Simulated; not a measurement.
Harmonic frequencies (cm⁻¹) at PBE0-D4/def2-TZVP from the program: 22, 93, 138, 190, 202, 297, 328, 331, 387, 460, 753, 766, 792, 819, 825, 884, 891, 906, 934, 949, 2247, 2252, 3913, 3913.

Each molecule was computed in one conformer, which needn't be the lowest.

Which molecule is it?
A. `O[SiH](F)O[SiH2]F`
B. `O[Si@H](F)[Si@H](O)F`
C. `O[Si](O)(F)[SiH2]F`
D. `O[SiH2]S[SiH2]F`

B.

Wall times of runs on species here: PBE0-D4/def2-TZVP vibrational analysis (4 runs), 2.1 to 4.1 min each. They ran on 4 threads of various AMD EPYC and Arm Neoverse processors (where recorded). Some shared hosts; development build.
